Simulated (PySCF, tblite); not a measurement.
Isomers of C5H13PSSi. Computed values, GFN2-xTB/tblite, gas phase, harmonic and unscaled. This tight-binding method is rough: wavenumbers can miss measured ones by several per cent, in bad cases by 10 to 20. Modes of hydrogen on phosphorus and silicon can be 10 to 20 % off. One conformer each.

Electronic energies: PBE0/pcSseg-1 single points on the GFN2-xTB geometries (PySCF, gas phase).

```json
{"SMILES": "CS/C=C(\\C)C[SiH2]P", "electronic energy, lowest = 0 (kcal/mol)": "45.2"}
{"SMILES": "C[SiH2]P1CCSCC1", "electronic energy, lowest = 0 (kcal/mol)": "22.9"}
{"SMILES": "[SiH3][C@@H]1CCCC[P@@H]1=S", "electronic energy, lowest = 0 (kcal/mol)": "15.5"}
{"SMILES": "C[Si@H]1CC[P@@H](=S)CC1", "electronic energy, lowest = 0 (kcal/mol)": "0.7"}
{"SMILES": "[SiH3]CP1CCSCC1", "electronic energy, lowest = 0 (kcal/mol)": "33.3"}
{"SMILES": "C[C@@H]1[C@H]([SiH3])C[P@@]1(C)=S", "electronic energy, lowest = 0 (kcal/mol)": "28.0"}
{"SMILES": "CP1(=S)CC[SiH2]CC1", "electronic energy, lowest = 0 (kcal/mol)": "0.0"}
```

Question: How do GFN2-xTB zero-point energies change the relative energies?

Answer: 
```json
{"SMILES": "CP1(=S)CC[SiH2]CC1", "ZPE (kcal/mol)": "103.7", "of it from modes above 1550 cm⁻¹": "53.0", "electronic (kcal/mol)": "0.0", "with ZPE, lowest = 0 (kcal/mol)": "0.0", "lowest mode (cm⁻¹)": "74", "rings": "1"}
{"SMILES": "C[Si@H]1CC[P@@H](=S)CC1", "ZPE (kcal/mol)": "104.5", "of it from modes above 1550 cm⁻¹": "53.0", "electronic (kcal/mol)": "0.7", "with ZPE, lowest = 0 (kcal/mol)": "1.5", "lowest mode (cm⁻¹)": "52", "rings": "1"}
{"SMILES": "[SiH3][C@@H]1CCCC[P@@H]1=S", "ZPE (kcal/mol)": "103.2", "of it from modes above 1550 cm⁻¹": "50.8", "electronic (kcal/mol)": "15.5", "with ZPE, lowest = 0 (kcal/mol)": "15.0", "lowest mode (cm⁻¹)": "86", "rings": "1"}
{"SMILES": "C[SiH2]P1CCSCC1", "ZPE (kcal/mol)": "103.6", "of it from modes above 1550 cm⁻¹": "53.1", "electronic (kcal/mol)": "22.9", "with ZPE, lowest = 0 (kcal/mol)": "22.8", "lowest mode (cm⁻¹)": "31", "rings": "1"}
{"SMILES": "C[C@@H]1[C@H]([SiH3])C[P@@]1(C)=S", "ZPE (kcal/mol)": "101.9", "of it from modes above 1550 cm⁻¹": "52.5", "electronic (kcal/mol)": "28.0", "with ZPE, lowest = 0 (kcal/mol)": "26.2", "lowest mode (cm⁻¹)": "43", "rings": "1"}
{"SMILES": "[SiH3]CP1CCSCC1", "ZPE (kcal/mol)": "101.9", "of it from modes above 1550 cm⁻¹": "51.9", "electronic (kcal/mol)": "33.3", "with ZPE, lowest = 0 (kcal/mol)": "31.6", "lowest mode (cm⁻¹)": "44", "rings": "1"}
{"SMILES": "CS/C=C(\\C)C[SiH2]P", "ZPE (kcal/mol)": "99.5", "of it from modes above 1550 cm⁻¹": "54.3", "electronic (kcal/mol)": "45.2", "with ZPE, lowest = 0 (kcal/mol)": "41.0", "lowest mode (cm⁻¹)": "32", "rings": "0"}
```

The zero-point energies span 5.0 kcal/mol, from `CS/C=C(\C)C[SiH2]P` to `C[Si@H]1CC[P@@H](=S)CC1`. The order is unchanged.

Question: And how do the electronic energies of GFN2-xTB itself compare?

Answer: `CP1(=S)CC[SiH2]CC1` 8.5; `C[Si@H]1CC[P@@H](=S)CC1` 14.7; `[SiH3][C@@H]1CCCC[P@@H]1=S` 0.0; `C[SiH2]P1CCSCC1` 32.9; `C[C@@H]1[C@H]([SiH3])C[P@@]1(C)=S` 19.1; `[SiH3]CP1CCSCC1` 33.1; `CS/C=C(\C)C[SiH2]P` 48.2 kcal/mol, lowest = 0. Against the energies above, taken from the same isomer `CP1(=S)CC[SiH2]CC1`, the largest difference is 24.0 kcal/mol.

Question: What do entropy and thermal enthalpy add at 298.15 K and 1 bar (rigid rotor, harmonic oscillator, one conformer each)?

Answer: 
| SMILES | point group | symmetry number | S (cal/(mol K)) | H − H(0) (kcal/mol) | ZPE + H − H(0) − TS (kcal/mol) |
| --- | --- | --- | --- | --- | --- |
| CP1(=S)CC[SiH2]CC1 | Cs | 1 | 100.4 | 7.42 | 81.2 |
| C[Si@H]1CC[P@@H](=S)CC1 | Cs | 1 | 101.9 | 7.41 | 81.5 |
| [SiH3][C@@H]1CCCC[P@@H]1=S | C1 | 1 | 98.7 | 7.04 | 80.8 |
| C[SiH2]P1CCSCC1 | C1 | 1 | 105.8 | 7.75 | 79.8 |
| C[C@@H]1[C@H]([SiH3])C[P@@]1(C)=S | C1 | 1 | 105.5 | 7.94 | 78.4 |
| [SiH3]CP1CCSCC1 | C1 | 1 | 103.2 | 7.50 | 78.6 |
| CS/C=C(\C)C[SiH2]P | C1 | 1 | 116.4 | 8.87 | 73.7 |

Wall-clock times with 21 atoms in the input, where recorded: PBE0/pcSseg-1 NMR shielding in PySCF (7 runs), 1.8 to 2.8 min each. They ran on one thread of Intel Xeon at 2.5 GHz (where recorded). The times give a sense of scale. Some hosts were shared, so the times are rough.
